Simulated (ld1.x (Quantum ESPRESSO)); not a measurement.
# How hard is this titanium TM potential?

```
Element                 : titanium
Generator               : ld1.x (Quantum ESPRESSO) 7.5
Type                    : norm-conserving Troullier–Martins (Kleinman–Bylander form)
Functional              : PBE
Relativity              : scalar-relativistic
Frozen core             : [Ne]
Valence charge          : 12
Reference configuration : 3s2 3p6 3d2 4s2 4p0
Partial waves           : 3s (bound): rc 1.40 bohr; 3p (bound): rc 1.50 bohr; 3d (bound): rc 2.40 bohr
Local potential         : all-electron potential smoothed inside 2.40 bohr (lloc = -1)
Core correction         : Bessel-smoothed model core inside 1.30 bohr
```

Occupied shells without a wave of their own: 4s. They enter only through the test configuration that unscreens the potential, and ld1.x also counts them in the model core charge.

The pseudo-atom Hamiltonian at the reference potential is diagonalised in spherical Bessel functions j_l(qr) that vanish at 20 bohr, with q² up to the cutoff. All-electron valence levels (Ry): 3s -4.6035, 4s -0.3283, 3p -2.8562, 4p -0.1078, 3d -0.3130.

Question: How do the lowest levels (Ry) of each channel move with the cutoff, and are there ghosts?

Answer:

```
cutoff (Ry)     s #1     s #2    s #3     p #1     p #2    p #3     d #1    d #2    f #1    f #2  Σ f·Δε (mRy)
          8  -4.4287  -0.3007  0.0052  -1.5161  -0.0501  0.0615   0.0351  0.1050  0.1040  0.2209        9113.5
         12  -4.4823  -0.3111  0.0037  -2.0979  -0.0742  0.0525   0.0285  0.0940  0.1040  0.2209        5481.4
         18  -4.4973  -0.3118  0.0036  -2.5943  -0.0920  0.0474  -0.0428  0.0615  0.1040  0.2209        2329.4
         21  -4.5171  -0.3121  0.0036  -2.7045  -0.0955  0.0465  -0.1212  0.0548  0.1040  0.2209        1470.7
         30  -4.5707  -0.3132  0.0034  -2.8383  -0.0994  0.0456  -0.2733  0.0502  0.1040  0.2209         254.6
         40  -4.5970  -0.3138  0.0034  -2.8548  -0.0998  0.0455  -0.3114  0.0495  0.1040  0.2209          25.5
         50  -4.5986  -0.3139  0.0034  -2.8559  -0.0998  0.0455  -0.3130  0.0495  0.1040  0.2209          12.4
         60  -4.5993  -0.3139  0.0033  -2.8559  -0.0998  0.0455  -0.3130  0.0495  0.1040  0.2209          10.6
         70  -4.6011  -0.3139  0.0033  -2.8561  -0.0998  0.0455  -0.3131  0.0495  0.1040  0.2209           5.9
         90  -4.6032  -0.3140  0.0033  -2.8562  -0.0998  0.0455  -0.3132  0.0495  0.1040  0.2209           0.7
        110  -4.6033  -0.3140  0.0033  -2.8562  -0.0998  0.0455  -0.3132  0.0495  0.1040  0.2209           0.3
        400  -4.6035  -0.3140  0.0033  -2.8562  -0.0998  0.0455  -0.3132  0.0495  0.1040  0.2209           0.0
```

Result: no extra level below or beside the all-electron valence levels (s, p, d, f tested); 10 mRy is reached at 70 Ry and 1 mRy at 90 Ry.

ld1.x takes every shell without a wave as core, so the model core holds the 4s electrons as well and exchange and correlation see them twice. This cancels in the reference configuration, but the file is broken for other ones, and its errors say nothing about a proper core correction. Its largest configuration-test error is -401 meV.

The run behind this took 2.1 s (wall time) on one thread (processor not recorded).
